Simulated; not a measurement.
Saddle search on C₂H₁₀F₂Si, closed shell by partitioned rational-function steps on PBE0-D4/def2-TZVP gradients, from this start:

Si1  (-0.667, 0.332, -0.531)
C2  (0.432, -1.444, -0.770)
H3  (-1.883, -0.553, -0.661)
H4  (-0.687, 1.110, -1.800)
C5  (-0.953, 1.204, 1.097)
H6  (1.595, 0.533, 0.448)
F7  (1.279, 1.107, -0.429)
H8  (0.832, -0.875, 0.317)
F9  (1.580, -0.359, 1.226)
H10  (1.498, -1.728, -0.833)
H11  (-0.191, -2.314, -0.541)
H12  (0.237, -1.131, -1.813)
H13  (-2.022, 1.459, 1.167)
H14  (-0.347, 2.116, 1.185)
H15  (-0.703, 0.543, 1.939)
(Å)

```json
{"step": "1", "energy less the last (meV)": "29.4", "largest force (eV/Å)": "0.302", "curvature followed (eV/Å²)": "-7.34"}
{"step": "2", "energy less the last (meV)": "9.5", "largest force (eV/Å)": "0.261", "curvature followed (eV/Å²)": "-7.39"}
{"step": "3", "energy less the last (meV)": "3.4", "largest force (eV/Å)": "0.116", "curvature followed (eV/Å²)": "-7.44"}
{"step": "4", "energy less the last (meV)": "2.5", "largest force (eV/Å)": "0.143", "curvature followed (eV/Å²)": "-7.44"}
{"step": "5", "energy less the last (meV)": "1.4", "largest force (eV/Å)": "0.096", "curvature followed (eV/Å²)": "-7.44"}
{"step": "6", "energy less the last (meV)": "0.7", "largest force (eV/Å)": "0.038", "curvature followed (eV/Å²)": "-7.25"}
{"step": "7", "energy less the last (meV)": "0.2", "largest force (eV/Å)": "0.032", "curvature followed (eV/Å²)": "-7.21"}
{"step": "8", "energy less the last (meV)": "0.1", "largest force (eV/Å)": "0.024", "curvature followed (eV/Å²)": "-7.22"}
{"step": "9", "energy less the last (meV)": "0.1", "largest force (eV/Å)": "0.028", "curvature followed (eV/Å²)": "-7.22"}
{"step": "10", "energy less the last (meV)": "0.0", "largest force (eV/Å)": "0.007", "curvature followed (eV/Å²)": "-7.21"}
```

The search ended at:

```csv
atom,x (Å),y (Å),z (Å)
Si1,-0.6845,0.3213,-0.5256
C2,0.4209,-1.4450,-0.7425
H3,-1.8926,-0.5517,-0.6780
H4,-0.6542,1.0963,-1.7813
C5,-0.9689,1.1629,1.1043
H6,1.6496,0.5944,0.3898
F7,1.3222,1.1702,-0.4667
H8,0.8439,-0.8323,0.2867
F9,1.6611,-0.3044,1.1835
H10,1.4708,-1.7502,-0.8252
H11,-0.2099,-2.2847,-0.4702
H12,0.2064,-1.1454,-1.7780
H13,-1.9991,1.5329,1.0944
H14,-0.2852,1.9892,1.2856
H15,-0.8807,0.4466,1.9234
```

Run time: the run behind this (15 atoms in its input) took 40 s (wall time) on 8 threads of Intel Xeon at 2.5 GHz. The command was `dft run in.yaml --threads 8 --pin off --events-out ev --progress --plain --max-ram 19148MiB`. The host was shared with other jobs. The program was a development build.
